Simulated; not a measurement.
Kinetic energies: the exact non-interacting value of the Kohn-Sham orbitals and orbital-free approximations, as 100 (|E| - |E exact|)/|E exact|, negative where the magnitude is too small. Species: Am2+ [Rn] 5f7; C3+ [He] 2s1; Fr [Rn] 7s1. Method: non-relativistic Kohn-Sham, PBE, spin-polarised, spherical densities, point nucleus; computed with a radial shooting solver on a logarithmic mesh with Libxc functionals. Every spin shell is full or empty, so the densities are truly spherical. Functionals are evaluated on that one density, not self-consistently.

functional,Am2+,C3+,Fr
exact (hartree),27694.4,34.6755,22474.8
Thomas-Fermi,-4.35,-9.94,-4.48
TF + vW,+29.06,+84.56,+29.93
TF + vW/9,-0.64,+0.56,-0.65
TF + vW/5,+2.33,+8.96,+2.41
LC94,+0.04,+0.37,+0.04
APBEK,+0.06,+0.32,+0.06
revAPBEK,+0.19,+1.15,+0.19
Perdew 92,-0.63,+0.58,-0.65
Thakkar,-0.81,+0.58,-0.79
Pearson,-0.77,-3.95,-0.80
LKT,+14.93,+55.87,+15.43
PG1,+11.62,+48.54,+12.02
Ernzerhof,-0.45,+3.34,-0.45

Cost: 3 timed runs behind this took 0.07 to 0.3 s of wall time each, on one thread (processor not recorded).
